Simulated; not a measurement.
U4+, 88 electrons, occupied as [Rn] 5f2. Method: scalar-relativistic Kohn-Sham, exchange-only B88, spin-polarised, spherical densities, point nucleus; open shells are filled with parallel spins first (spin-orbit coupling, left out, can overturn this in heavy ions); computed with a radial shooting solver on a logarithmic mesh with Libxc functionals.

Local quantities along the radius. ELF = 1/(1 + alpha^2) is the electron localisation function; alpha = (tau - tau_W)/tau_unif compares the Pauli kinetic energy density with that of the uniform gas (summed over spins); 4 pi r^2 rho is in e/bohr. tau is taken from the large components.

r (bohr)	ELF	alpha	4 pi r^2 rho
0.001349	0.999	0.02413	32.56
0.001571	0.999	0.02648	39.11
0.001828	0.999	0.02941	46.65
0.002129	0.999	0.03313	55.20
0.002478	0.999	0.03791	64.71
0.002885	0.998	0.04418	75.06
0.003358	0.997	0.05255	85.98
0.00391	0.996	0.06397	97.09
0.004551	0.994	0.07992	107.8
0.005299	0.990	0.1028	117.5
0.006119	0.982	0.1343	125.1
0.007124	0.967	0.1839	130.5
0.008293	0.937	0.2602	132.9
0.009655	0.875	0.3786	132.0
0.01124	0.762	0.5591	128.2
0.01308	0.601	0.8150	122.9
0.01523	0.444	1.119	118.2
0.01773	0.351	1.361	116.7
0.02064	0.341	1.391	120.8
0.02403	0.413	1.193	131.6
0.02798	0.542	0.9191	147.7
0.03231	0.662	0.7153	164.3
0.03762	0.734	0.6017	177.4
0.04379	0.737	0.5973	180.6
0.05098	0.659	0.7187	172.2
0.05935	0.506	0.9883	157.1
0.06909	0.372	1.299	144.8
0.08043	0.365	1.319	144.6
0.09364	0.491	1.018	157.1
0.109	0.645	0.7416	171.3
0.1269	0.707	0.6445	171.7
0.1466	0.641	0.7481	153.4
0.1706	0.440	1.129	124.9
0.1986	0.305	1.510	107.0
0.2312	0.401	1.222	110.0
0.2692	0.614	0.7921	122.4
0.3134	0.715	0.6318	122.8
0.3648	0.673	0.6971	102.6
0.4247	0.495	1.010	73.02
0.4944	0.324	1.445	50.97
0.5756	0.373	1.296	41.83
0.6701	0.575	0.8599	38.68
0.7739	0.649	0.7350	34.00
0.9009	0.561	0.8845	26.14
1.049	0.414	1.189	18.63
1.221	0.378	1.282	13.75
1.421	0.494	1.012	10.83
1.655	0.636	0.7565	8.284
1.926	0.676	0.6930	5.538
2.243	0.590	0.8341	3.044
2.611	0.376	1.289	1.329
3.039	0.137	2.510	0.4486
3.51	0.028	5.865	0.1231
4.086	0.003	18.48	0.02305
4.757	0.000	77.25	0.003027
5.538	0.000	429.1	0.0002699

On this mesh the ELF has minima near r = 0.021, 0.080, 0.20, 0.49, 1.2 bohr, which separate the shells, and maxima near 0.044 (0.74), 0.13 (0.71), 0.31 (0.71), 0.77 (0.65), 1.9 (0.68).

Self-consistent cycle (total energy in hartree, residual of the potential): 1: -27940.44662, 3e+01; 2: -27966.84230, 1e+01; 3: -27973.21266, 1e+00; 4: -27972.84320, 8e-01; 5: -27972.89939, 2e-01; 6: -27972.91130, 3e-02; 7: -27972.91175, 6e-03; 8: -27972.91173, 1e-03; 9: -27972.91174, 2e-05; 10: -27972.91174, 7e-06; 11: -27972.91174, 5e-06; 12: -27972.91174, 9e-08; 13: -27972.91174, 4e-08; 14: -27972.91174, 4e-09.

Timing: the run behind this took 0.54 s on one thread (processor not recorded).
